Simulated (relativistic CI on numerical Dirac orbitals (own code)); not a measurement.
Line list: Forbidden lines, Md XCIII

Computed by Dirac-Coulomb-Breit CI, KLI orbitals optimised for each configuration, QED by a radiative potential, unscaled Slater integrals (own radial code, finite nucleus).

Configurations in the expansion (outside the closed core 1s2): 2s2.2p5, 2s.2p6, 2s2.2p4.3s, 2s2.2p4.3p, 2s2.2p4.3d, 2p6.3s, 2p6.3p, 2p6.3d, 2s.2p5.3s, 2s.2p5.3p, 2s2.2p4.4s, 2s.2p5.3d, 2s2.2p4.4p, 2s2.2p4.4d, 2s2.2p4.4f, 2s2.2p3.3s2, 2s2.2p3.3s.3p, 2s2.2p4.5s, 2s2.2p3.3s.3d, 2s2.2p4.5p, 2s2.2p3.3p2, 2s2.2p4.5d, 2s2.2p4.5f, 2s2.2p4.5g, 2s2.2p3.3p.3d, 2s.2p5.4s, 2s.2p4.3s2, 2s2.2p3.3d2, 2s.2p5.4p, 2s.2p5.4d, 2s.2p5.4f, 2s.2p4.3s.3p, 2s.2p4.3s.3d, 2s.2p4.3p2, 2s.2p4.3p.3d, 2s.2p5.5s. Levels of other configurations are missing.

| λ vac (Å) | Lower | Upper | Type | A (s⁻¹) | gf | Branching (%) |
| --- | --- | --- | --- | --- | --- | --- |
| 0.4086 | 2s2.2p5 2P°_3/2 [1] | 2s2.2p4.4f 2F°_5/2 [221] | E2 | 2.53e+13 | 3.79e-03 | 2.2 |
| 0.4086 | 2s2.2p5 2P°_3/2 [1] | 2s2.2p4.4f 2D°_3/2 [220] | E2 | 3.19e+13 | 3.19e-03 | 2.8 |
| 0.4086 | 2s2.2p5 2P°_3/2 [1] | 2s2.2p4.4f 2P°_1/2 [219] | E2 | 3.38e+13 | 1.69e-03 | 3.0 |
| 0.4088 | 2s2.2p5 2P°_3/2 [1] | 2s2.2p4.4f 4G°_7/2 [216] | E2 | 2.34e+13 | 4.68e-03 | 2.1 |
| 0.4125 | 2s2.2p5 2P°_3/2 [1] | 2s2.2p4.4p 2F°_7/2 [193] | E2 | 4.37e+12 | 8.91e-04 | 2.7 |
| 0.4621 | 2s2.2p5 2P°_3/2 [1] | 2s2.2p4.5f 2F°_7/2 [163] | E2 | 1.18e+13 | 3.03e-03 | 2.1 |
| 0.4639 | 2s2.2p5 2P°_3/2 [1] | 2s2.2p4.5f 2D°_5/2 [151] | E2 | 3.32e+13 | 6.42e-03 | 5.6 |
| 0.4639 | 2s2.2p5 2P°_3/2 [1] | 2s2.2p4.5f 2D°_3/2 [149] | E2 | 1.98e+13 | 2.56e-03 | 3.4 |
| 0.4639 | 2s2.2p5 2P°_3/2 [1] | 2s2.2p4.5f 2F°_7/2 [148] | E2 | 2.72e+13 | 7.01e-03 | 4.7 |
| 0.4900 | 2s2.2p5 2P°_3/2 [1] | 2s.2p5.3d 2D°_5/2 [118] | E2 | 4.78e+13 | 1.03e-02 | 6.8 |
| 0.4903 | 2s2.2p5 2P°_3/2 [1] | 2s.2p5.3d 2F°_7/2 [117] | E2 | 6.66e+13 | 1.92e-02 | 9.1 |
| 0.4923 | 2s2.2p5 2P°_3/2 [1] | 2s.2p5.3d 2D°_3/2 [115] | E2 | 1.10e+14 | 1.60e-02 | 3.1 |
| 0.4927 | 2s2.2p5 2P°_3/2 [1] | 2s.2p5.3d 4D°_7/2 [114] | E2 | 4.02e+13 | 1.17e-02 | 12.5 |
| 0.4928 | 2s2.2p5 2P°_3/2 [1] | 2s.2p5.3d 2D°_5/2 [113] | E2 | 6.11e+13 | 1.33e-02 | 17.9 |
| 0.4975 | 2s2.2p5 2P°_3/2 [1] | 2s.2p5.3d 2D°_3/2 [111] | E2 | 4.24e+13 | 6.29e-03 | 4.8 |
| 0.4977 | 2s2.2p5 2P°_3/2 [1] | 2s.2p5.3d 2P°_1/2 [110] | E2 | 6.71e+13 | 4.98e-03 | 5.0 |
| 0.4977 | 2s2.2p5 2P°_3/2 [1] | 2s.2p5.3d 2F°_5/2 [109] | E2 | 2.99e+13 | 6.67e-03 | 4.1 |
| 0.5003 | 2s2.2p5 2P°_3/2 [1] | 2s.2p5.3d 4D°_5/2 [108] | E2 | 3.14e+13 | 7.06e-03 | 8.9 |
| 0.5005 | 2s2.2p5 2P°_3/2 [1] | 2s.2p5.3d 2F°_7/2 [106] | E2 | 6.30e+13 | 1.89e-02 | 16.6 |
| 0.5151 | 2s2.2p5 2P°_3/2 [1] | 2s2.2p4.4f 2D°_5/2 [80] | E2 | 4.75e+13 | 1.13e-02 | 4.4 |
| 0.5151 | 2s2.2p5 2P°_3/2 [1] | 2s2.2p4.4f 2D°_3/2 [79] | E2 | 2.98e+13 | 4.74e-03 | 2.8 |
| 0.5151 | 2s2.2p5 2P°_3/2 [1] | 2s2.2p4.4f 2F°_7/2 [78] | E2 | 4.20e+13 | 1.34e-02 | 3.9 |
| 0.5167 | 2s2.2p5 2P°_3/2 [1] | 2s2.2p4.4f 4D°_1/2 [74] | E2 | 2.20e+13 | 1.76e-03 | 2.0 |
| 0.5167 | 2s2.2p5 2P°_1/2 [2] | 2s2.2p4.3p 2P°_3/2 [207] | E2 | 1.25e+13 | 2.01e-03 | 17.5 |
| 0.5189 | 2s2.2p5 2P°_3/2 [1] | 2s2.2p4.3p 2D°_5/2 [62] | E2 | 7.18e+12 | 1.74e-03 | 12.3 |
| 0.5194 | 2s2.2p5 2P°_3/2 [1] | 2s2.2p4.3p 2F°_7/2 [60] | E2 | 9.65e+12 | 3.12e-03 | 18.3 |
| 0.5195 | 2s2.2p5 2P°_3/2 [1] | 2s2.2p4.3p 2D°_3/2 [59] | E2 | 9.02e+12 | 1.46e-03 | 16.8 |
| 0.7038 | 2s2.2p5 2P°_3/2 [1] | 2s2.2p4.3p 2P°_3/2 [13] | E2 | 1.11e+13 | 3.31e-03 | 19.5 |
| 0.7042 | 2s2.2p5 2P°_1/2 [2] | 2s2.2p4.3p 2D°_5/2 [62] | E2 | 6.69e+12 | 2.98e-03 | 11.4 |
| 0.7877 | 2s2.2p5 2P°_3/2 [1] | 2s2.2p4.3p 2D°_5/2 [7] | E2 | 1.08e+13 | 6.03e-03 | 97.3 |

Terms are leading LS components. Brackets give the number of a level in order of energy, since labels repeat. The list gives strong lines, with weight on those to low levels, among the lowest 283 of 1520 levels, so that lines to higher ones, which can be the strongest, are missing. Levels whose partners in the same complex of configurations lie outside the list can be far off, and so can their lines. Rates are taken at the computed energies, electric ones in the length gauge.

At this charge energies of transitions that change n are usually good to better than 1 %, and those within a shell (Δn = 0) to a few per cent.

LS names give the leading component of a level, which can be under half, so a name can repeat, a term be missing and a line seem to break the LS rules.

Run time: the calculation behind this took 2.1 s of wall time on one thread (processor not recorded).
